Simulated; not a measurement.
The numbers below are computed, except where a source is named.
Ionisation ladder of thulium, from Tm XXIII to Tm XLIV. Each ion is in the ground configuration listed by NIST, and IE = E(next ion) - E(this ion). Level of theory: Dirac Kohn-Sham, PBE, spin-unpolarised, spherical densities, finite nucleus; open shells fill j = l - 1/2 first; Fermi nuclear charge, rms radius 5.2256 fm (a radial shooting solver on a logarithmic mesh with Libxc functionals).

species         configuration  E (hartree)  IE, Delta-SCF (eV)  IE, NIST (eV)       kind  error (eV)
Tm XXIII        [Kr] 4d10 4f1  -13389.8975              611.09            603     theory        +8.1
Tm XXIV             [Kr] 4d10  -13367.4404              825.64            825     theory        +0.6
Tm XXV               [Kr] 4d9  -13337.0987              869.60            866     theory        +3.6
Tm XXVI              [Kr] 4d8  -13305.1416              914.18            911     theory        +3.2
Tm XXVII             [Kr] 4d7  -13271.5462              959.37            958     theory        +1.4
Tm XXVIII            [Kr] 4d6  -13236.2898              1005.2           1004     theory        +1.2
Tm XXIX              [Kr] 4d5  -13199.3502              1051.6           1050     theory        +1.6
Tm XXX               [Kr] 4d4  -13160.7054              1111.5           1110     theory        +1.5
Tm XXXI              [Kr] 4d3  -13119.8594              1159.6           1157     theory        +2.6
Tm XXXII             [Kr] 4d2  -13077.2447              1208.3           1207     theory        +1.3
Tm XXXIII            [Kr] 4d1  -13032.8403              1257.6           1255     theory        +2.6
Tm XXXIV                 [Kr]  -12986.6258              1445.1           1442     theory        +3.1
Tm XXXV     [Ar] 3d10 4s2 4p5  -12933.5206              1494.2           1490     theory        +4.2
Tm XXXVI    [Ar] 3d10 4s2 4p4  -12878.6101              1543.6           1542     theory        +1.6
Tm XXXVII   [Ar] 3d10 4s2 4p3  -12821.8842              1593.2           1591     theory        +2.2
Tm XXXVIII  [Ar] 3d10 4s2 4p2  -12763.3346              1712.7           1706     theory        +6.7
Tm XXXIX    [Ar] 3d10 4s2 4p1  -12700.3952              1764.9           1761     theory        +3.9
Tm XL           [Ar] 3d10 4s2  -12635.5358              1900.9           1889     theory       +11.9
Tm XLI          [Ar] 3d10 4s1  -12565.6772              1953.5           1945  semi-emp.        +8.3
Tm XLII             [Ar] 3d10  -12493.8865              3298.7           3298     theory        +0.7
Tm XLIII             [Ar] 3d9  -12372.6614              3415.5           3409     theory        +6.5
Tm XLIV              [Ar] 3d8  -12247.1452              3533.7           3528     theory        +5.7

Reference values: NIST Atomic Spectra Database (exp. = measured, semi-emp. = semi-empirical, theory = theoretical value adopted there). Errors are taken from the NIST values before rounding. The ionisation energy per charge of the ion left behind rises most, in proportion, at Tm XLII ([Ar] 3d10), from 47.647 to 78.541 eV. Spin polarisation and multiplet splitting are left out, so open shells lie too high by an amount that depends on their filling.

Beside tabulated values, note that spin-unpolarised runs miss the spin-polarisation part of the exchange energy of open shells.

Run times: 23 timed runs behind this took 0.08 to 0.12 s of wall time each (median 0.1 s), on one thread (processor not recorded).
